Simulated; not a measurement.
Species: the neptunium ion Np13+. Configuration: [Xe] 4f14 5d9 5f1 6s2 (not the ground configuration). All-electron calculation, non-relativistic Kohn-Sham, PBE, spin-polarised, spherical densities, point nucleus; open shells are filled with parallel spins first (spin-orbit coupling, left out, can overturn this in heavy ions); relativity is left out, which matters for an element this heavy. Program: a radial shooting solver on a logarithmic mesh with Libxc functionals.

Unscreened Slater integrals over Kohn-Sham orbitals (eV). They are taken over the spin-up orbitals.

\begin{tabular}{lr}
integral & value \\ \hline
F0(5f,5f) & 24.849 \\
F2(5f,5f) & 13.001 \\
F4(5f,5f) & 8.7577 \\
F6(5f,5f) & 6.5366 \\
F0(5f,6s) & 19.888 \\
G3(5f,6s) & 4.0758 \\
F0(5f,5d) & 26.908 \\
F2(5f,5d) & 13.851 \\
F4(5f,5d) & 9.2898 \\
G1(5f,5d) & 17.099 \\
G3(5f,5d) & 10.802 \\
G5(5f,5d) & 7.8030 \\
F0(5f,5p) & 27.729 \\
F2(5f,5p) & 13.930 \\
G2(5f,5p) & 12.684 \\
G4(5f,5p) & 8.7497 \\
F0(6s,6s) & 17.616 \\
F0(6s,5d) & 20.745 \\
G2(6s,5d) & 2.5137 \\
F0(6s,5p) & 21.072 \\
G1(6s,5p) & 1.8681 \\
F0(5d,5d) & 29.704 \\
F2(5d,5d) & 15.886 \\
F4(5d,5d) & 10.911 \\
F0(5d,5p) & 30.870 \\
F2(5d,5p) & 16.514 \\
G1(5d,5p) & 20.957 \\
G3(5d,5p) & 13.334 \\
F0(5p,5p) & 32.224 \\
F2(5p,5p) & 17.486 \\
\end{tabular}

Derived for the open shells (J is the average intra-shell exchange parameter used in DFT+U). 5d: Racah B = F2/49 - 5 F4/441 = 0.2005 eV, C = 35 F4/441 = 0.8660 eV, C/B = 4.32, F4/F2 = 0.687, J = (F2 + F4)/14 = 1.914 eV. 5f: F4/F2 = 0.674, F6/F2 = 0.503, J = (286 F2 + 195 F4 + 250 F6)/6435 = 1.097 eV.

Timing: the run behind this took 0.23 s of wall time on one thread (processor not recorded).
